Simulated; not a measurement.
C2H6ClOY (`C[O][Y]([CH3])[Cl]`) at its PBE0-D4/def2-TZVP geometry, where that method's forces vanish. Charge 0, multiplicity 1. Y takes the def2 core potential.

```
atom   x (Å)   y (Å)   z (Å)
  C1   1.677  -1.790  -0.378
  O2   1.025  -0.625   0.009
  Y3   0.205   1.137   0.440
  C4  -2.139   1.086   0.338
 Cl5   1.334   3.332   0.142
  H6   2.755  -1.623  -0.496
  H7   1.286  -2.158  -1.334
  H8   1.536  -2.582   0.367
  H9  -2.487   0.870  -0.682
 H10  -2.601   2.041   0.623
 H11  -2.590   0.311   0.972
```

Question: For each bond, give half the difference of the two atoms' forces along it (eV/Å; positive pushes the atoms apart) under PBE-D4, r2SCAN-D4, B3LYP-D4, ωB97M-V in def2-TZVPP. (Estimate.)

Answer: The calculation gave: 
```json
{"bond": "C1–O2", "length (Å)": "1.390", "PBE-D4": "0.29", "r2SCAN-D4": "0.23", "B3LYP-D4": "0.25", "ωB97M-V": "0.30"}
{"bond": "C1–H6", "length (Å)": "1.097", "PBE-D4": "0.07", "r2SCAN-D4": "-0.06", "B3LYP-D4": "-0.10", "ωB97M-V": "-0.12"}
{"bond": "C1–H7", "length (Å)": "1.096", "PBE-D4": "0.08", "r2SCAN-D4": "-0.06", "B3LYP-D4": "-0.10", "ωB97M-V": "-0.13"}
{"bond": "C1–H8", "length (Å)": "1.096", "PBE-D4": "0.08", "r2SCAN-D4": "-0.06", "B3LYP-D4": "-0.10", "ωB97M-V": "-0.14"}
{"bond": "O2–Y3", "length (Å)": "1.991", "PBE-D4": "-0.09", "r2SCAN-D4": "-0.03", "B3LYP-D4": "-0.01", "ωB97M-V": "-0.08"}
{"bond": "Y3–C4", "length (Å)": "2.347", "PBE-D4": "-0.07", "r2SCAN-D4": "-0.04", "B3LYP-D4": "0.11", "ωB97M-V": "0.06"}
{"bond": "Y3–Cl5", "length (Å)": "2.487", "PBE-D4": "-0.01", "r2SCAN-D4": "0.04", "B3LYP-D4": "0.08", "ωB97M-V": "0.07"}
{"bond": "C4–H9", "length (Å)": "1.099", "PBE-D4": "0.12", "r2SCAN-D4": "-0.01", "B3LYP-D4": "-0.06", "ωB97M-V": "-0.06"}
{"bond": "C4–H10", "length (Å)": "1.098", "PBE-D4": "0.13", "r2SCAN-D4": "0.00", "B3LYP-D4": "-0.07", "ωB97M-V": "-0.08"}
{"bond": "C4–H11", "length (Å)": "1.098", "PBE-D4": "0.13", "r2SCAN-D4": "0.00", "B3LYP-D4": "-0.06", "ωB97M-V": "-0.08"}
```

B3LYP here is the variant with VWN-RPA as its local correlation; programs differ in this.

Results of the Gaussian-basis code of the program.

Wall times of runs on this molecule (11 atoms): PBE-D4/def2-TZVPP single point, 1.3 s; PBE0-D4/def2-TZVPP single point, 1.4 s; B3LYP-D4/def2-TZVPP single point, 2.4 s; B97M-V/def2-TZVPP single point, 4.2 s; PBE0-D4/def2-TZVP relaxation, 43 s; PBE0-D4/def2-TZVP vibrational analysis, 73 s. They ran on 4 threads of AMD EPYC 9R45. The hosts were shared, and the program was a development build.
